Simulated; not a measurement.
Reactions of CH₆BClSn, SMILES `[BH2][SnH2][CH2]Cl`.

Computed with an electronic-structure code on PBE0-D4/def2-TZVP structures; ΔE is electronic, products minus reactants. CCSD(T)/CBS is the MP2 limit (def2-TZVPP, def2-QZVPP) plus CCSD(T) − MP2 in def2-TZVPP, frozen cores. This one scheme is used for every species. DFT in def2-TZVPP. def2 core potentials past Kr. For Ge, Sn outer-core shells are correlated without core-valence functions, which leaves a few kJ/mol of doubt a bond. Scalar relativity is left out up to krypton. Each species was taken in one conformer, which may not be the lowest. Close contacts that the SMILES don't draw, and that count in the energies: Cl···B 2.10 Å in `[BH2][SnH2][CH2]Cl`.

| reaction | CCSD(T)/CBS(def2) (eV) |
| --- | --- |
| `[BH2][SnH2][CH2]Cl` + H₂ → `[BH2][SnH2][CH3]` + HCl | -0.84 |
| `[BH2][SnH2][CH2]Cl` + silanol → `BO[SiH3]` + `Cl[CH2][SnH3]` | ? |
| `[BH2][SnH2][CH2]Cl` + SiH₄ → `[SiH3][SnH2][CH2]Cl` + BH₃ | ? |
| `[BH2][SnH2][CH2]Cl` + CH₄ → `[CH3][SnH2][CH2]Cl` + BH₃ | 0.25 |
| `[BH2][SnH2][CH2]Cl` + H–F → `[BH2][SnH2][CH2]F` + HCl | ? |
| `[BH2][SnH2][CH2]Cl` + H₂ → `Cl[CH2][SnH3]` + BH₃ | -0.09 |
| `[BH2][SnH2][CH2]Cl` + `BF` → `[BH2][SnH2][BH]F` + `CCl` | 0.03 |
| `[BH2][SnH2][CH2]Cl` + H₂O → `[BH2][SnH2][OH]` + `CCl` | -0.24 |
| `[BH2][SnH2][CH2]Cl` + `OCO[SiH3]` → `BOCO[SiH3]` + `Cl[CH2][SnH3]` | -1.48 |
| `[BH2][SnH2][CH2]Cl` + `O[SiH2][GeH2][F]` → `BO[SiH2][GeH2][F]` + `Cl[CH2][SnH3]` | -1.35 |

**Question.** Fill in the missing values. (Estimate.)

**Answer.** Computed: `[BH2][SnH2][CH2]Cl` + silanol → `BO[SiH3]` + `Cl[CH2][SnH3]`: -1.39 eV; `[BH2][SnH2][CH2]Cl` + SiH₄ → `[SiH3][SnH2][CH2]Cl` + BH₃: -0.24 eV; `[BH2][SnH2][CH2]Cl` + H–F → `[BH2][SnH2][CH2]F` + HCl: +0.59 eV.

Largest T1 diagnostic: 0.015, for `[BH2][SnH2][BH]F`.

Wall times of runs on species here (2 to 12 atoms): PBE0-D4/def2-TZVPP single point (23 runs), 0.05 to 4.6 s each; MP2/def2-QZVPP single point (14 runs), 4.2 to 35 s each; PBE0-D4/def2-TZVP vibrational analysis (18 runs), 0.15 s to 3.2 min each; CCSD(T)/def2-TZVPP single point (23 runs), 0.1 s to 6.1 min each. They ran on 2 to 4 threads of Arm Neoverse V1 or Arm Neoverse V2 (where recorded). Some hosts were shared, and the program was a development build.
